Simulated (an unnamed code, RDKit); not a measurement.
Molecule: GeO₂, net charge 0, singlet state. SMILES: [O]=[Ge]=[O]

Atoms: Ge1, O2, O3. Bonds: Ge1-O2, Ge1-O3.

Optimised bond lengths (Å) and angles (degrees) at two levels: HF/def2-TZVP with the unnamed code; MP2/def2-TZVP (frozen core, including Ge 3d) with the unnamed code.

```json
[
 {"coordinate": "Ge1-O2", "HF/def2-TZVP": "1.588", "MP2/def2-TZVP": "___"},
 {"coordinate": "O2-Ge1-O3", "HF/def2-TZVP": "180.0", "MP2/def2-TZVP": "___"}
]
```

Some entries are withheld; supply them.


- Ge1-O2, MP2/def2-TZVP: 1.634
- O2-Ge1-O3, MP2/def2-TZVP: 180.0
